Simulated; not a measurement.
def2 core potentials replace the inner electrons of Bi.

Z-matrix (Å, degrees):
```
C
H 1 1.0986
H 1 1.0995 2 109.07
C 1 1.4897 2 110.58 3 119.86
F 4 1.3365 1 113.37 2 -67.44
F 4 1.3432 5 106.79 1 123.45
F 4 1.3517 5 106.33 6 113.67
Bi 1 2.3166 2 105.52 3 -115.82
O 8 2.0819 1 95.98 2 -87.81
H 9 0.9667 8 111.08 1 4.40
O 8 2.0925 9 96.34 10 -88.79
H 11 0.9673 8 108.45 9 9.71
```
Charge 0, multiplicity 1.

### Question
What is the computed HOMO, dipole moment, total energy, LUMO and HOMO–LUMO gap (CAM-B3LYP-D3(BJ)/def2-TZVP // PBE0-D3(BJ)/def2-SVP)?

### Answer

```json
{
  "HOMO": "-9.17 eV",
  "dipole_moment": "2.26 D",
  "total_energy": "-743.3380 Ha",
  "LUMO": "-0.34 eV",
  "HOMO–LUMO gap": "8.82 eV"
}
```
